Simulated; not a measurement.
Results of a calculation; reference values are marked as such.
All-electron atom: Po61+ in [Ar] 3d5. Level of theory: scalar-relativistic Kohn-Sham, r2SCAN, spin-polarised, spherical densities, finite nucleus; open shells are filled with parallel spins first (spin-orbit coupling, left out, can overturn this in heavy ions); meta-GGA in the generalised Kohn-Sham scheme; Fermi nuclear charge, rms radius 5.5628 fm (a radial shooting solver on a logarithmic mesh with Libxc functionals).

Unscreened Slater integrals over Kohn-Sham orbitals (eV). They are taken over the spin-up orbitals.

\begin{tabular}{lr}
integral & value \\ \hline
F0(3d,3d) & 169.84 \\
F2(3d,3d) & 87.779 \\
F4(3d,3d) & 56.784 \\
F0(3d,3p) & 157.87 \\
F2(3d,3p) & 75.782 \\
G1(3d,3p) & 80.682 \\
G3(3d,3p) & 54.109 \\
F0(3d,3s) & 158.00 \\
G2(3d,3s) & 64.195 \\
F0(3d,2p) & 215.01 \\
F2(3d,2p) & 65.011 \\
G1(3d,2p) & 61.192 \\
G3(3d,2p) & 35.228 \\
F0(3p,3p) & 151.07 \\
F2(3p,3p) & 75.383 \\
F0(3p,3s) & 150.89 \\
G1(3p,3s) & 98.276 \\
F0(3p,2p) & 200.54 \\
F2(3p,2p) & 51.033 \\
G0(3p,2p) & 20.601 \\
G2(3p,2p) & 22.698 \\
F0(3s,3s) & 151.06 \\
F0(3s,2p) & 197.59 \\
G1(3s,2p) & 20.577 \\
F0(2p,2p) & 418.11 \\
F2(2p,2p) & 196.92 \\
\end{tabular}

Derived for the open shells (J is the average intra-shell exchange parameter used in DFT+U). 3d: Racah B = F2/49 - 5 F4/441 = 1.148 eV, C = 35 F4/441 = 4.507 eV, C/B = 3.93, F4/F2 = 0.647, J = (F2 + F4)/14 = 10.33 eV.

Time and hardware: the calculation behind this needed 0.11 s of wall time on one thread (processor not recorded).
